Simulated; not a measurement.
Gd IV, configuration [Kr] 4d10 4f7 5s2 5p5.5 5f0.5 (fractional occupations, a model configuration). Method: scalar-relativistic Kohn-Sham, Wu-Cohen GGA, spin-polarised, spherical densities, point nucleus; open shells are filled with parallel spins first (spin-orbit coupling, left out, can overturn this in heavy ions); computed with a radial shooting solver on a logarithmic mesh with Libxc functionals.

Unscreened Slater integrals over Kohn-Sham orbitals (cm^-1). They are taken over the spin-up orbitals.

integral    value
F0(5f,5f)   43718
F2(5f,5f)   23513
F4(5f,5f)   15611
F6(5f,5f)   11520
F0(5f,4f)   57347
F2(5f,4f)  6063.8
F4(5f,4f)  2267.3
F6(5f,4f)  1385.6
G0(5f,4f)  2245.4
G2(5f,4f)  2149.6
G4(5f,4f)  1525.8
G6(5f,4f)  1143.2
F0(5f,5p)   55473
F2(5f,5p)   11675
G2(5f,5p)  3304.6
G4(5f,5p)  2331.3
F0(5f,5s)   55881
G3(5f,5s)  1419.7
F0(4f,4f)  244230
F2(4f,4f)  115460
F4(4f,4f)   72300
F6(4f,4f)   51971
F0(4f,5p)  157240
F2(4f,5p)   55348
G2(4f,5p)   28810
G4(4f,5p)   22386
F0(4f,5s)  174720
G3(4f,5s)   33342
F0(5p,5p)  131700
F2(5p,5p)   71355
F0(5p,5s)  140050
G1(5p,5s)   94187
F0(5s,5s)  150790

Derived for the open shells (J is the average intra-shell exchange parameter used in DFT+U). 4f: F4/F2 = 0.626, F6/F2 = 0.450, J = (286 F2 + 195 F4 + 250 F6)/6435 = 9342 cm^-1. 5p: J = F2/5 = 14270 cm^-1. 5f: F4/F2 = 0.664, F6/F2 = 0.490, J = (286 F2 + 195 F4 + 250 F6)/6435 = 1966 cm^-1.

Cost: the calculation behind this took 0.32 s (wall time) on one thread (processor not recorded).
